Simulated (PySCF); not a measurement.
A PySCF script (with the pyscf-properties extension) for the NMR shieldings of `CO[SiH2]OC[CH2][GeH3]`, C3H12GeO2Si, on a GFN2-xTB geometry:

```python
import basis_set_exchange as bse
import numpy as np
from pyscf import gto, dft
from pyscf.prop import nmr

atoms = """
C    -2.507902    0.587477    1.454334
O    -2.283477   -0.704613    0.966171
Si   -1.527519   -1.173502   -0.390463
O     0.012720   -0.646319   -0.507198
C     1.051354   -0.931354    0.402021
C     2.306967   -0.263903   -0.124927
Ge    1.727458    1.410928   -1.003180
H    -2.779565    0.507779    2.508342
H    -3.326099    1.061614    0.907058
H    -1.615270    1.211467    1.355631
H    -2.030764   -0.587088   -1.622350
H    -1.616132   -2.609753   -0.187899
H     1.165988   -2.016617    0.503592
H     0.789323   -0.527651    1.387552
H     2.791179   -0.901576   -0.864714
H     3.021208   -0.088559    0.678207
H     2.922352    2.302215   -1.214014
H     1.107375    1.195804   -2.338318
H     0.780999    2.182901   -0.140771
"""
names = dict.fromkeys(["C", "O", "Si", "Ge", "H"], "pcSseg-1")
basis = {el: gto.basis.parse(bse.get_basis(n, elements=[el], fmt="nwchem")) for el, n in names.items()}
mol = gto.M(atom=atoms, basis=basis, charge=0, verbose=0)
mf = dft.RKS(mol, xc="PBE0")
mf.grids.level = 2
mf.grids.alignment = dft.numint.BLKSIZE   # the property module wants whole blocks of grid points
mf.conv_tol = 1e-9
mf.kernel()

calc = nmr.RKS(mf)   # GIAO
C = mf.mo_coeff
Co = C[:, mf.mo_occ > 0]
resp = mf.gen_response(singlet=True, hermi=2)
def vind(x):   # induced exchange potential for any number of trial vectors
    d = np.einsum("pi,xij,qj->xpq", C, 2 * x.reshape(-1, C.shape[1], Co.shape[1]), Co, optimize=True)
    return np.einsum("xpq,pi,qj->xij", resp(d - d.transpose(0, 2, 1)), C, Co, optimize=True).ravel()
mo1, _ = nmr.rhf.solve_mo1(calc, with_cphf=vind)
sigma = calc.kernel(mo1)
for i, s in enumerate(sigma):   # ppm
    w = np.linalg.eigvalsh((s + s.T) / 2)
    print("%2d %-2s iso %8.1f  s11 %8.1f  s22 %8.1f  s33 %8.1f" % (i, mol.atom_pure_symbol(i), w.mean(), *w))
```

Question: What does it print?

Answer: 
```
 0 C  iso    134.2  s11    106.5  s22    111.8  s33    184.2
 1 O  iso    305.1  s11    247.4  s22    308.8  s33    359.3
 2 Si iso    384.3  s11    377.9  s22    380.7  s33    394.3
 3 O  iso    254.0  s11    200.3  s22    257.7  s33    303.8
 4 C  iso    123.5  s11     96.5  s22    113.0  s33    160.8
 5 C  iso    168.9  s11    141.4  s22    172.5  s33    192.8
 6 Ge iso   1580.5  s11   1504.2  s22   1559.4  s33   1677.8
 7 H  iso     27.7  s11     23.7  s22     25.4  s33     34.1
 8 H  iso     27.9  s11     24.1  s22     25.4  s33     34.1
 9 H  iso     27.7  s11     22.2  s22     28.2  s33     32.6
10 H  iso     27.1  s11     22.8  s22     26.0  s33     32.6
11 H  iso     27.2  s11     22.9  s22     25.4  s33     33.1
12 H  iso     27.6  s11     22.4  s22     27.6  s33     32.7
13 H  iso     27.8  s11     22.1  s22     28.7  s33     32.5
14 H  iso     29.9  s11     25.2  s22     27.8  s33     36.6
15 H  iso     30.4  s11     25.2  s22     27.9  s33     38.2
16 H  iso     28.3  s11     21.7  s22     22.4  s33     40.7
17 H  iso     27.9  s11     20.9  s22     23.9  s33     39.0
18 H  iso     28.2  s11     21.2  s22     24.4  s33     38.9
```

These numbers come from an equivalent density-fitted implementation of the same equations, which agrees with the script to about 0.01 ppm for H and up to a few tenths of a ppm for heavy atoms, so last digits may differ.

Relativistic effects, spin–orbit coupling among them, are left out; they matter for Ge and for the light atoms bonded to it.

Size and cost of the density-fitted run: 210 basis functions, 98 s wall time on 1 thread of an Intel Xeon, shared host; peak memory 1 GiB.
